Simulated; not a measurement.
Reaction (hydrogenolysis of the Si–N bond): `C[SiH](N)Cl` + H₂ → `C[SiH2]Cl` + NH₃

Program: an electronic-structure code. Geometries: PBE0-D4/def2-TZVP. ΔE: electronic, gas phase. CCSD(T)/CBS adds triple-zeta CCSD(T) − MP2 to the extrapolated MP2 energy (def2 sets, frozen cores). This one scheme is used for every species. Functionals use def2-TZVPP. Each species was taken in one conformer, which may not be the lowest.

`C[SiH](N)Cl`:

Z-matrix (Å, degrees):
```
C
Si 1 1.853
H 1 1.092 2 110.6
H 1 1.092 2 110.4 3 120.5
H 1 1.093 2 110.6 3 -119.3
N 2 1.706 1 110.0 3 179.0
Cl 2 2.081 1 106.9 3 55.1
H 2 1.480 1 113.9 3 -60.4
H 6 1.008 2 119.7 1 169.1
H 6 1.008 2 120.0 1 -47.8
```

H₂:

Cartesian coordinates in Å:
```
H 0.157 -0.214 -0.263
H -0.157 0.214 0.263
```

`C[SiH2]Cl`:

```xyz
8

C    -0.680   -0.543    0.513
Si    0.563    0.358   -0.531
Cl    1.172    2.072    0.441
H    -1.009   -1.452    0.002
H    -1.555    0.083    0.700
H    -0.247   -0.826    1.475
H    -0.017    0.773   -1.832
H     1.773   -0.465   -0.769
```

NH₃:

Z-matrix (Å, degrees):
```
N
H 1 1.013
H 1 1.013 2 107.1
H 1 1.013 2 107.1 3 -114.5
```

Question: Is it downhill or uphill in electronic energy at CCSD(T)/CBS, and by how much? (An estimate is asked.)

Answer: The calculation gave: Uphill: ΔE = +45.5 kJ/mol.

Question: What do these levels give: revPBE-D4, BHLYP-D4, PBE, HF/def2-SVP, CCSD(T)/def2-SVP, CCSD/def2-TZVPP? (Estimate.)

Answer: The calculation gave: revPBE-D4 47.8, BHLYP-D4 44.7, PBE 38.3, HF/def2-SVP 24.4, CCSD(T)/def2-SVP 33.5, CCSD/def2-TZVPP 39.8 kJ/mol.

Largest T1 diagnostic among the species: 0.009.

In def2-TZVPP, CCSD(T) changes the Hartree–Fock value by +12.5 kJ/mol (the triples alone add +3.2 kJ/mol) and MP2 changes it by +19.7 kJ/mol. Leaving LDA and LC-ωPBE aside and taking each functional with its dispersion term where it has one, the values, not all of them listed here, spread over 6.7 kJ/mol, from B2PLYP to r2SCAN-D4. LDA lies +10.6 kJ/mol from PBE without D4.

Wall times of runs on species here (2 to 10 atoms): LC-wPBE/def2-TZVPP single point, 0.75 s on 2 threads; PBE0-D4/def2-TZVPP single point (4 runs), 0.05 to 3.4 s each on 2 threads; r2SCAN-D4/def2-TZVPP single point (4 runs), 0.2 to 5 s each on 2 threads; PBE0-D4/def2-TZVP vibrational analysis (4 runs), 0.15 to 95 s each on 2 threads, plus one NVIDIA H100 GPU for one of the runs. The processor was AMD EPYC 7R13 (where recorded). Some hosts and some GPUs were shared, so the times are rough. The program was a development build.
